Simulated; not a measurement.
Task: Calculated with a radial shooting solver on a logarithmic mesh with Libxc functionals: scalar-relativistic Kohn-Sham, PBE, spin-unpolarised, spherical densities, finite nucleus; Fermi nuclear charge, rms radius of each element as measured or else 0.836 A^(1/3) + 0.57 fm. Response by self-consistent Sternheimer equations with the Hartree and adiabatic LDA kernel, the relativistic mass of each level held fixed and spin-orbit coupling left out. For heavy and open-shell atoms this level of theory can miss by tens of per cent. Rank Pr2+, Fm3+, Hs+, Si3+, P+, Fm, Cs (NIST ground configurations) by static dipole polarisability, largest first.

Result: Cs 400.0, Fm 117.4, Hs+ 28.60, Pr2+ 19.26, P+ 14.75, Fm3+ 6.912, Si3+ 6.282 bohr^3.

Timing: 7 timed runs behind this took 0.2 to 2.6 s of wall time each (median 0.84 s), on one thread (processor not recorded).
